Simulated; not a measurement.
Consider the formal exchange of groups at the Se–Si bond: `O[Si]1([SeH])CN1` + `[CH3][GeH]([CH3])[Cl]` → `[CH3][Ge]([CH3])([Cl])[SeH]` + `O[SiH]1CN1`.

Computed with an electronic-structure code on PBE0-D4/def2-TZVP structures; ΔE is electronic, products minus reactants. CBS: MP2 limit from def2 TZ/QZ plus the TZ coupled-cluster correction, frozen cores. DFT in def2-TZVPP. For Ge, Se outer-core shells are correlated without core-valence functions, which leaves a few kJ/mol of doubt a bond. Scalar relativity is left out up to krypton. One conformer a species, not always the lowest.

| level | ΔE (kcal/mol) |
| --- | --- |
| ωB97X-V | -2.0 |
| ωB97M-V | -2.1 |

Task: What does CCSD(T)/CBS give? (Best estimate.)

Result: the program gave: -2.3 kcal/mol. The listed levels differ from it by 0.3, 0.2 kcal/mol.

Largest T1 diagnostic among the species: 0.012.

CCSD(T)/CBS has its own doubt, a few kJ/mol and more with outer-core shells, so smaller differences from it don't rank the levels.

Wall times of runs on species here: PBE0-D4/def2-TZVP vibrational analysis (2 runs), 97 s to 2.3 min each. They ran on 2 to 4 threads of Arm Neoverse V2. Shared hosts; development build.
